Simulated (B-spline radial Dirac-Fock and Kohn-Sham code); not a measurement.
X-ray form factors of lawrencium in several charge states

These are calculated numbers from an atomic code on a B-spline grid; the model is Dirac-Fock densities.

Configurations: Lr²⁸⁺ [Xe] 4f14 5d7; Lr²⁹⁺ [Xe] 4f14 5d6; Lr³¹⁺ [Xe] 4f14 5d4; Lr³²⁺ [Xe] 4f14 5d3; Lr³³⁺ [Xe] 4f14 5d2; Lr³⁴⁺ [Xe] 4f14 5d1. The first column is f₀ of Lr²⁸⁺, the others are differences from it.

| s (Å⁻¹) | Lr²⁸⁺ | Δ Lr²⁹⁺ | Δ Lr³¹⁺ | Δ Lr³²⁺ | Δ Lr³³⁺ | Δ Lr³⁴⁺ |
| --- | --- | --- | --- | --- | --- | --- |
| 0 | 75.000 | -1.000 | -3.000 | -4.000 | -5.000 | -6.000 |
| 0.1 | 74.322 | -0.963 | -2.891 | -3.857 | -4.823 | -5.790 |
| 0.2 | 72.357 | -0.857 | -2.583 | -3.450 | -4.321 | -5.195 |
| 0.3 | 69.304 | -0.702 | -2.126 | -2.848 | -3.577 | -4.311 |
| 0.4 | 65.448 | -0.521 | -1.593 | -2.143 | -2.702 | -3.270 |
| 0.5 | 61.113 | -0.341 | -1.058 | -1.433 | -1.819 | -2.215 |
| 0.7 | 52.201 | -0.062 | -0.214 | -0.304 | -0.404 | -0.514 |
| 0.9 | 44.298 | +0.061 | +0.174 | +0.224 | +0.270 | +0.312 |
| 1.1 | 37.975 | +0.063 | +0.193 | +0.260 | +0.328 | +0.396 |
| 1.4 | 30.904 | -0.005 | -0.008 | -0.007 | -0.002 | +0.005 |
